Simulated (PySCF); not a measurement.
# What settings do to a single point of [Gd(H2O)8]3+

The sound run of [Gd(H2O)8]3+ (singlet in the valence; each metal's 4f electrons, 7 of them, lie in its core potential, out of spins and levels) uses PySCF 2.14.0, RKS TPSS, Gd lcecp-1-SVP with ECP53, O def2-SVP, H def2-SVP; non-relativistic Hamiltonian with scalar-relativistic core potentials where named; density fitting; no spin-orbit coupling, grid (50, 194), threshold 1e-8 Eh and 55 cycles, at the relaxed geometry:

```xyz
25

Gd    0.0000    0.0000    0.0005
O     2.0593    0.0087    1.3369
H     2.2560    0.5818    2.1088
H     2.8651   -0.5386    1.2165
O    -0.0087    2.0593    1.3369
H    -0.5818    2.2560    2.1088
H     0.5386    2.8651    1.2165
O    -2.0593   -0.0087    1.3369
H    -2.2560   -0.5818    2.1088
H    -2.8651    0.5386    1.2165
O     0.0087   -2.0593    1.3369
H     0.5818   -2.2560    2.1088
H    -0.5386   -2.8651    1.2165
O     1.4492    1.4634   -1.3362
H     2.4058    1.6473   -1.2180
H     1.1809    2.0070   -2.1081
O    -1.4634    1.4492   -1.3362
H    -1.6473    2.4058   -1.2180
H    -2.0070    1.1809   -2.1081
O    -1.4492   -1.4634   -1.3362
H    -2.4058   -1.6473   -1.2180
H    -1.1809   -2.0070   -2.1081
O     1.4634   -1.4492   -1.3362
H     1.6473   -2.4058   -1.2180
H     2.0070   -1.1809   -2.1081
```

There Gd1 has a Mulliken charge of 0.81 e and the dipole about the centre of mass is 0.01 D. Each run below changes one thing and starts from free metal ions and neutral atoms unless it says otherwise; with 55 cycles, smearing, a level shift and second-order steps follow where DIIS fails, and their cycles count. Energy shifts count from the sound run. On f atoms grids over 110 angular points are at least (60, 302).

```csv
change,outcome,cycles,energy shift (eV),largest force component (eV/Å),charge on Gd1 (e),dipole about the centre of mass (D)
"grid (99, 590)",converged,10,0.0066,0.01,0.81,0.01
"start from the bare core Hamiltonian, limit 90 cycles",converged,12,0.0000,0.01,0.81,0.01
all coordinates × 1.12,converged,9,5.70,3.71,1.14,0.01
```

Question: How does the run with this change end: spin (2S) set to 8, limit 85 cycles?

Answer: outcome not converged, cycles 85.

Forces carry noise of the integration grid, about 0.01 to 0.03 eV/Å.

No frequency check is given that shows the relaxed geometry to be a minimum. An lcecp potential fixes the number of 4f electrons, so in runs with it no electron can move into or out of that shell.

Timing: 6 timed runs behind this (inputs of 25 atoms; 1 unconverged or failed) lasted 26 s to 8 min of wall time each (median 71 s), on 4 threads of Arm Neoverse V2. The hosts were shared, so the times are rough.
